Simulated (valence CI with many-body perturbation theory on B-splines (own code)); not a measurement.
# E1 line list for Cn VIII

Computed by valence CI with perturbative core correlation (CI+MBPT): five valence electrons over a frozen Dirac-Fock core [Rn] 5f14, radial functions for each j: 7 s, 7 p, 8 d, 6 f, 4 g, 1 h, with the one-electron correlation potential Σ1, the two-electron term Σ2, the three-electron term Σ3, Breit, model QED; selected CI, second order for the rest, scaled by the run's own slope (own B-spline code, finite nucleus).

No measured spectrum was set against this ion. As an estimate, terms of the open shell hold to 2 to 4 % of their energy, and close levels can change places; different configurations can be misplaced against each other by 1,000 to 8,000 cm⁻¹. Among the levels kept, up to 1600 cm⁻¹ of a level comes from second order outside the variational space, and about a tenth of that is noise between levels of different J, which matters for small intervals. The list stops below the first excitations out of the core. The start configuration was taken from a lighter ion of the sequence.

Lines 51 to 100 of 600 in falling wavelength, among levels below 36.861 eV, chosen from the strongest by gf and those to the six lowest levels. Wavelengths and rates use the calculated energies, so an error of 2000 cm⁻¹ moves a line at 1065 Å by 2.1 % and its rate by three times that or more. Electric multipoles are in the length gauge, E1 and E2 with the static RPA response of the core. Weak lines are less certain than strong ones. Lines between different terms over intervals too small for the method are left out, as are lines whose strength nearly cancels. Where a level lies close to another of its J and parity, the split of strength between their lines is uncertain. The highest levels of a list are the least certain.

Levels are named by their leading jj configuration (3d3/2^4 stands for four electrons in 3d with j = 3/2), which in mixed levels can hold well under half, so a name can repeat and another be missing. Letters in brackets count levels of one name in rising energy.

| λ vac (Å) | Upper | Lower | A (s⁻¹) | S (a.u.) with core polarisation | S without |
| --- | --- | --- | --- | --- | --- |
| 1065 | (6d3/2^3 6d5/2 7p1/2) J=7/2 [b] | (6d3/2^3 6d5/2 7s) J=5/2 [b] | 1.24e+08 | 5.93e-01 | 7.97e-01 |
| 1063 | (6d3/2^2 6d5/2^2 7p1/2) J=5/2 [c] | (6d3/2^2 6d5/2^2 7s) J=7/2 [c] | 1.42e+08 | 5.06e-01 | 6.86e-01 |
| 1062 | (6d3/2^2 6d5/2^2 7p1/2) J=3/2 [e] | (6d3/2^2 6d5/2^2 7s) J=3/2 [f] | 1.31e+08 | 3.10e-01 | 4.20e-01 |
| 1061 | (6d3/2^2 6d5/2^2 7p1/2) J=7/2 [b] | (6d3/2^2 6d5/2^2 7s) J=5/2 [b] | 2.48e+08 | 1.17e+00 | 1.58e+00 |
| 1060 | (6d3/2 6d5/2^3 7p1/2) J=9/2 [a] | (6d3/2 6d5/2^3 7s) J=7/2 [b] | 3.49e+08 | 2.05e+00 | 2.77e+00 |
| 1060 | (6d3/2^2 6d5/2^2 7p1/2) J=7/2 [e] | (6d3/2 6d5/2^3 7s) J=7/2 [a] | 1.88e+08 | 8.84e-01 | 1.20e+00 |
| 1060 | (6d3/2 6d5/2^3 7p1/2) J=1/2 [c] | (6d3/2 6d5/2^3 7s) J=3/2 [d] | 3.42e+08 | 4.02e-01 | 5.47e-01 |
| 1060 | (6d3/2 6d5/2^3 7p1/2) J=7/2 [c] | (6d3/2 6d5/2^3 7s) J=5/2 [c] | 4.90e+08 | 2.30e+00 | 3.11e+00 |
| 1059 | (6d3/2^2 6d5/2^2 7p1/2) J=5/2 [b] | (6d3/2^2 6d5/2^2 7s) J=5/2 [c] | 2.35e+08 | 8.26e-01 | 1.12e+00 |
| 1057 | (6d3/2^2 6d5/2^2 7p1/2) J=5/2 [e] | (6d3/2^2 6d5/2^2 7s) J=5/2 [e] | 3.55e+08 | 1.24e+00 | 1.68e+00 |
| 1056 | (6d3/2^3 6d5/2 7p1/2) J=3/2 [a] | (6d3/2^3 6d5/2 7s) J=5/2 [a] | 8.44e+07 | 1.96e-01 | 2.69e-01 |
| 1054 | (6d3/2 6d5/2^3 7p1/2) J=7/2 [d] | (6d3/2 6d5/2^3 7s) J=5/2 [d] | 2.54e+08 | 1.17e+00 | 1.59e+00 |
| 1054 | (6d3/2^2 6d5/2^2 7p1/2) J=1/2 [b] | (6d3/2^2 6d5/2^2 7s) J=1/2 [b] | 2.01e+08 | 2.32e-01 | 3.12e-01 |
| 1054 | (6d3/2 6d5/2^3 7p1/2) J=5/2 [c] | (6d3/2 6d5/2^3 7s) J=5/2 [c] | 1.86e+08 | 6.46e-01 | 8.76e-01 |
| 1050 | (6d3/2^2 6d5/2^2 7p1/2) J=5/2 [e] | (6d3/2^2 6d5/2^2 7s) J=3/2 [e] | 4.31e+08 | 1.48e+00 | 2.01e+00 |
| 1049 | (6d3/2 6d5/2^3 7p1/2) J=13/2 | (6d3/2 6d5/2^3 7s) J=11/2 [b] | 5.85e+08 | 4.66e+00 | 6.29e+00 |
| 1046 | (6d3/2 6d5/2^3 7p1/2) J=9/2 [b] | (6d3/2 6d5/2^3 7s) J=11/2 [b] | 3.53e+07 | 2.00e-01 | 2.67e-01 |
| 1045 | (6d3/2^2 6d5/2^2 7p1/2) J=9/2 [d] | (6d3/2 6d5/2^3 7s) J=7/2 [a] | 2.49e+08 | 1.40e+00 | 1.89e+00 |
| 1043 | (6d3/2^3 6d5/2 7p1/2) J=5/2 [b] | (6d3/2^3 6d5/2 7s) J=5/2 [b] | 1.90e+08 | 6.38e-01 | 8.58e-01 |
| 1043 | (6d3/2 6d5/2^3 7p1/2) J=7/2 [d] | (6d3/2 6d5/2^3 7s) J=9/2 [c] | 9.20e+07 | 4.12e-01 | 5.63e-01 |
| 1043 | (6d3/2 6d5/2^3 7p1/2) J=9/2 [b] | (6d3/2 6d5/2^3 7s) J=9/2 [b] | 2.55e+08 | 1.43e+00 | 1.93e+00 |
| 1041 | (6d3/2 6d5/2^3 7p1/2) J=5/2 [b] | (6d3/2 6d5/2^3 7s) J=3/2 [b] | 3.27e+08 | 1.09e+00 | 1.48e+00 |
| 1040 | (6d3/2^2 6d5/2^2 7p1/2) J=5/2 [d] | (6d3/2^2 6d5/2^2 7s) J=5/2 [d] | 2.26e+08 | 7.52e-01 | 1.01e+00 |
| 1038 | (6d3/2^2 6d5/2^2 7p1/2) J=9/2 [a] | (6d3/2^2 6d5/2^2 7s) J=11/2 [a] | 1.37e+08 | 7.58e-01 | 1.04e+00 |
| 1038 | (6d3/2^3 6d5/2 7p3/2) J=9/2 [a] | (6d3/2 6d5/2^3 7s) J=9/2 [c] | 7.88e+07 | 4.35e-01 | 5.92e-01 |
| 1038 | (6d3/2^3 6d5/2 7p1/2) J=5/2 [b] | (6d3/2^3 6d5/2 7s) J=3/2 [b] | 7.82e+07 | 2.59e-01 | 3.46e-01 |
| 1036 | (6d3/2^3 6d5/2 7p3/2) J=7/2 [b] | (6d3/2 6d5/2^3 7s) J=9/2 [c] | 6.91e+07 | 3.04e-01 | 4.13e-01 |
| 1035 | (6d3/2^3 6d5/2 7p1/2) J=5/2 [a] | (6d3/2^2 6d5/2^3) J=3/2 [c] | 6.46e+07 | 2.12e-01 | 2.87e-01 |
| 1035 | (6d3/2^2 6d5/2^2 7p1/2) J=9/2 [b] | (6d3/2^2 6d5/2^2 7s) J=9/2 [b] | 3.15e+08 | 1.72e+00 | 2.33e+00 |
| 1034 | (6d3/2 6d5/2^3 7p1/2) J=3/2 [a] | (6d3/2 6d5/2^3 7s) J=3/2 [a] | 4.05e+08 | 8.84e-01 | 1.20e+00 |
| 1034 | (6d3/2^2 6d5/2^2 7p1/2) J=7/2 [c] | (6d3/2^2 6d5/2^2 7s) J=7/2 [c] | 3.83e+08 | 1.67e+00 | 2.26e+00 |
| 1033 | (6d3/2^2 6d5/2^2 7p1/2) J=3/2 [a] | (6d3/2^2 6d5/2^2 7s) J=5/2 [a] | 7.30e+08 | 1.59e+00 | 2.16e+00 |
| 1033 | (6d3/2^2 6d5/2^2 7p1/2) J=1/2 [a] | (6d3/2^2 6d5/2^2 7s) J=1/2 [a] | 5.03e+08 | 5.47e-01 | 7.43e-01 |
| 1031 | (6d3/2^2 6d5/2^2 7p1/2) J=5/2 [d] | (6d3/2^2 6d5/2^2 7s) J=3/2 [d] | 6.65e+07 | 2.16e-01 | 2.89e-01 |
| 1030 | (6d3/2^4 7p1/2) J=1/2 | (6d3/2^4 7s) J=1/2 | 6.82e+08 | 7.37e-01 | 9.95e-01 |
| 1029 | (6d3/2 6d5/2^3 7p1/2) J=5/2 [b] | (6d3/2 6d5/2^3 7s) J=5/2 [b] | 4.46e+08 | 1.44e+00 | 1.96e+00 |
| 1029 | (6d3/2^2 6d5/2^2 7p1/2) J=3/2 [b] | (6d3/2^2 6d5/2^2 7s) J=3/2 [b] | 2.67e+08 | 5.75e-01 | 7.81e-01 |
| 1029 | (6d3/2^2 6d5/2^2 7p1/2) J=7/2 [b] | (6d3/2^2 6d5/2^2 7s) J=7/2 [b] | 2.44e+08 | 1.05e+00 | 1.42e+00 |
| 1029 | (6d3/2 6d5/2^3 7p1/2) J=5/2 [a] | (6d3/2^2 6d5/2^2 7s) J=7/2 [e] | 3.15e+08 | 1.01e+00 | 1.38e+00 |
| 1029 | (6d3/2^2 6d5/2^2 7p1/2) J=5/2 [a] | (6d3/2^2 6d5/2^2 7s) J=7/2 [a] | 3.51e+08 | 1.13e+00 | 1.54e+00 |
| 1027 | (6d3/2^2 6d5/2^2 7p1/2) J=11/2 [a] | (6d3/2^2 6d5/2^2 7s) J=13/2 | 1.35e+08 | 8.69e-01 | 1.18e+00 |
| 1027 | (6d3/2 6d5/2^3 7p1/2) J=7/2 [a] | (6d3/2^2 6d5/2^2 7s) J=7/2 [e] | 1.77e+08 | 7.58e-01 | 1.03e+00 |
| 1027 | (6d3/2 6d5/2^3 7p1/2) J=7/2 [b] | (6d3/2 6d5/2^3 7s) J=7/2 [b] | 1.48e+08 | 6.34e-01 | 8.53e-01 |
| 1024 | (6d3/2^2 6d5/2 7s 7p1/2) J=7/2 | (6d3/2 6d5/2^3 7s) J=7/2 [d] | 4.67e+07 | 1.98e-01 | 2.69e-01 |
| 1024 | (6d3/2^2 6d5/2^2 7p1/2) J=5/2 [f] | (6d3/2^2 6d5/2^2 7s) J=5/2 [f] | 2.94e+08 | 9.36e-01 | 1.27e+00 |
| 1023 | (6d3/2 6d5/2^3 7p1/2) J=7/2 [b] | (6d3/2 6d5/2^3 7s) J=5/2 [a] | 4.03e+08 | 1.70e+00 | 2.30e+00 |
| 1022 | (6d3/2^2 6d5/2^2 7p1/2) J=1/2 [c] | (6d3/2 6d5/2^3 7s) J=1/2 [c] | 6.68e+08 | 7.04e-01 | 9.55e-01 |
| 1021 | (6d3/2^2 6d5/2^2 7p1/2) J=5/2 [a] | (6d3/2^2 6d5/2^2 7s) J=5/2 [a] | 2.95e+08 | 9.32e-01 | 1.27e+00 |
| 1021 | (6d3/2^2 6d5/2^2 7p1/2) J=7/2 [d] | (6d3/2^2 6d5/2^2 7s) J=7/2 [d] | 2.74e+08 | 1.15e+00 | 1.56e+00 |
| 1021 | (6d3/2^3 6d5/2 7p1/2) J=9/2 | (6d3/2^3 6d5/2 7s) J=9/2 | 4.57e+08 | 2.40e+00 | 3.25e+00 |

Cost: the calculation behind this took 16 min of wall time on one thread of Intel Xeon at 2.3 GHz. The host was shared, so the time is rough.
